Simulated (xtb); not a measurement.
Input for xtb:
```
$ xtb mol.xyz --gfn 1 --chrg 1 --json

# file mol.xyz
4

Si    -1.82000623     0.04632075    -0.02382735
I      0.57599065    -0.01465946     0.00754081
H     -2.49146625     1.33625566    -0.02296859
H     -2.55595083    -1.20779449    -0.04311171
```

What does this run give for the partial charges in atom order, HOMO-LUMO gap, total energy?


```yaml
partial_charges_in_atom_order: Si1 0.63, I2 0.24, H3 0.06, H4 0.06
HOMO-LUMO gap: 4.76 eV
total_energy: -6.4402 Eh
```
